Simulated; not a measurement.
Reactions of AlFGeH6Si, SMILES `F[SiH2][AlH][GeH3]`.

Calculated with an electronic-structure code (gas phase, PBE0-D4/def2-TZVP geometries, no zero-point term in ΔE). CBS: MP2 limit from def2 TZ/QZ plus the TZ coupled-cluster correction, frozen cores. This one scheme is used for every species. Functionals use def2-TZVPP. B3LYP here is the variant with VWN-RPA as its local correlation; programs differ in this. For Ge outer-core shells are correlated without core-valence functions, which leaves a few kJ/mol of doubt a bond. Scalar relativity is left out up to krypton. Each species was taken in one conformer, which may not be the lowest.

```json
{"reaction": "`F[SiH2][AlH][GeH3]` + `[CH3][Al]([OH])[F]` → `[CH3][Al]([F])[O][GeH3]` + `F[SiH2][AlH2]`", "CCSD(T)/CBS(def2) (eV)": "0.01"}
{"reaction": "`F[SiH2][AlH][GeH3]` + `CC(C)F` → `CC(F)[SiH2]F` + `[CH3][AlH][GeH3]`", "CCSD(T)/CBS(def2) (eV)": "-0.10"}
{"reaction": "`F[SiH2][AlH][GeH3]` + `CSCF` → `C[S][AlH][GeH3]` + `FC[SiH2]F`", "CCSD(T)/CBS(def2) (eV)": "-1.43"}
{"reaction": "`F[SiH2][AlH][GeH3]` + `CC(O)(F)F` → `O[C](F)(F)[GeH3]` + `[CH3][AlH][SiH2]F`", "CCSD(T)/CBS(def2) (eV)": "?"}
{"reaction": "`F[SiH2][AlH][GeH3]` + CH₃OH → `[CH3][AlH][GeH3]` + `O[SiH2]F`", "CCSD(T)/CBS(def2) (eV)": "?"}
{"reaction": "`F[SiH2][AlH][GeH3]` + `SS` → `S[S][GeH3]` + `F[SiH2][AlH2]`", "CCSD(T)/CBS(def2) (eV)": "-0.12"}
{"reaction": "`F[SiH2][AlH][GeH3]` + `N[SiH](O)O` → `[AlH2][GeH3]` + `O[SiH](O)N[SiH2]F`", "CCSD(T)/CBS(def2) (eV)": "-0.88"}
{"reaction": "`F[SiH2][AlH][GeH3]` + `OC(O)(O)F` → `[F][AlH][GeH3]` + `OC(O)(O)[SiH2]F`", "CCSD(T)/CBS(def2) (eV)": "-2.01"}
{"reaction": "`F[SiH2][AlH][GeH3]` + `BSC` → `CS[BH][GeH3]` + `F[SiH2][AlH2]`", "CCSD(T)/CBS(def2) (eV)": "?"}
{"reaction": "`F[SiH2][AlH][GeH3]` + `[SiH3]SS` → `[SiH3][AlH][GeH3]` + `F[SiH2]SS`", "CCSD(T)/CBS(def2) (eV)": "-0.23"}
```

(1) Fill in the missing values. (An estimate is asked.)

Largest T1 diagnostic: 0.014, for `BSC`.

Results:

(1) The program gave: `F[SiH2][AlH][GeH3]` + `CC(O)(F)F` → `O[C](F)(F)[GeH3]` + `[CH3][AlH][SiH2]F`: +0.73 eV; `F[SiH2][AlH][GeH3]` + CH₃OH → `[CH3][AlH][GeH3]` + `O[SiH2]F`: -2.30 eV; `F[SiH2][AlH][GeH3]` + `BSC` → `CS[BH][GeH3]` + `F[SiH2][AlH2]`: +0.32 eV.

Wall-clock times of runs on species here (4 to 12 atoms): PBE0-D4/def2-TZVPP single point (28 runs), 0.65 to 14 s each on 2 to 4 threads, plus one NVIDIA H100 GPU for one of the runs; PBE0-D4/def2-TZVP relaxation (28 runs), 3.8 s to 2.4 min each on 2 to 4 threads, plus one NVIDIA H100 GPU for one of the runs; CCSD(T)/def2-TZVPP single point (28 runs), 2 s to 6 min each on 2 to 4 threads, plus one NVIDIA H100 GPU for 3 of the runs; PBE0-D4/def2-TZVP vibrational analysis (20 runs), 11 s to 7.1 min each on 2 threads. They ran on various AMD EPYC, Arm Neoverse and Intel Xeon processors (where recorded). Some hosts and some GPUs were shared, and the program was a development build.
